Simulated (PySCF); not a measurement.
**Predicted spectroscopic data**

PySCF 2.14 calculation with NMR shieldings at PBE0/pcSseg-1/GIAO and geometry: GFN2-xTB; no solvent, one conformer, no relativistic terms, one averaged value for each set of equivalent atoms.

Scale: ¹H (σref 31.72), ¹³C (σref 186.93) vs TMS (reference shieldings calculated alike). Where no couplings were computed, multiplicities follow the n + 1 count of equivalent neighbours, and m marks all less simple cases (inequivalent or close neighbours, rings, F or P nearby). Acid and N–H amide carbonyl carbons lie up to 10 ppm further downfield in solution (hydrogen bonding). Shifts are as computed. Against solution values, carbons near 30 ppm lie about +3 ppm off and those near 130 ppm about +5 ppm. Of 246 compounds with measured shifts, 49 miss one by over three times the rms of a fit or turn the order of signals round; such compounds aren't used in these exercises. Groups on amide-type nitrogens are kept apart (slow C–N rotation). OH and NH positions are gas-phase values without hydrogen bonding to other molecules.

Compound 1 (C5H11NO). ¹H NMR (500 MHz, computed): δ 4.90 (br, 1H), 4.55 (br, 1H), 1.14 (s, 9H). ¹³C{¹H} NMR (computed): δ 179.2, 39.5, 30.0. Structure: SMILES CC(C)(C)C(N)=O.

Compound 2 (C4H9NO). ¹H NMR (500 MHz, computed): δ 4.70 (br, 1H), 4.46 (br, 1H), 1.98 (sept, 1H), 1.17 (d, 6H). ¹³C{¹H} NMR (computed): δ 177.4 (C), 38.0 (CH), 21.9 (CH3). Structure: `CC(C)C(N)=O`.

Run times: of two timed runs behind this (PBE0/pcSseg-1 NMR shielding; inputs of 15 to 18 atoms), the shorter needed 15 s of wall time and the longer 24 s, on one thread of Intel Xeon at 2.3 GHz. The hosts were shared with other jobs, which can slow a run.
